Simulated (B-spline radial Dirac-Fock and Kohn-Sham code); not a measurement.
# The Ar-like isoelectronic sequence (18 electrons), Z = 74 to 87

Method: relaxed Dirac-Fock hole states (ΔSCF) with Breit and QED corrections and a finite nucleus. Computed with a radial atomic solver. Binding energies in eV, tabulated ground configurations ([Ne] 3s2 3p6 throughout). The model has no electron correlation.

```csv
ion,1s,2p1/2,3s,3p1/2,outermost level,NIST ionisation energy
W⁵⁶⁺,73679.9,15606.3,6290.6,6075.4,5726.2 (3p3/2),5719 ± 5
Re⁵⁷⁺,75955.7,16143.6,6511.3,6291.5,5919.0 (3p3/2),5919 ± 6
Os⁵⁸⁺,78275.4,16692.7,6736.6,6512.2,6115.1 (3p3/2),6115 ± 6
Ir⁵⁹⁺,80640.8,17253.9,6966.6,6737.5,6314.6 (3p3/2),6315 ± 7
Pt⁶⁰⁺,83051.5,17827.3,7201.5,6967.6,6517.4 (3p3/2),6517 ± 10
Au⁶¹⁺,85509.0,18413.3,7441.2,7202.6,6723.6 (3p3/2),6724 ± 12
Hg⁶²⁺,88013.5,19012.1,7685.9,7442.4,6933.1 (3p3/2),6933 ± 15
Tl⁶³⁺,90566.6,19624.0,7935.6,7687.2,7146.0 (3p3/2),7146 ± 19
Pb⁶⁴⁺,?,?,?,?,?,?
Bi⁶⁵⁺,95820.3,20887.9,8450.6,8192.1,7582.1 (3p3/2),7580 ± 30
Po⁶⁶⁺,98522.7,21540.6,8716.0,8452.4,7805.2 (3p3/2),7810 ± 40
At⁶⁷⁺,101278.5,22207.6,8986.8,8718.0,8031.8 (3p3/2),8030 ± 40
Rn⁶⁸⁺,104082.6,22889.2,9263.0,8989.0,8261.8 (3p3/2),8260 ± 50
Fr⁶⁹⁺,106944.5,23585.7,9544.9,9265.6,8495.3 (3p3/2),8500 ± 50
```

Q: Fill in the row of Pb⁶⁴⁺.

A: 1s 93168.4, 2p1/2 20249.1, 3s 8190.5, 3p1/2 7937.1, outermost 7362.3 (3p3/2), NIST 7362 ± 24 eV.

NIST's values are for the lowest levels; a dash marks a value that is missing or belongs to another shell. Their kind here: semi-empirical, theoretical.
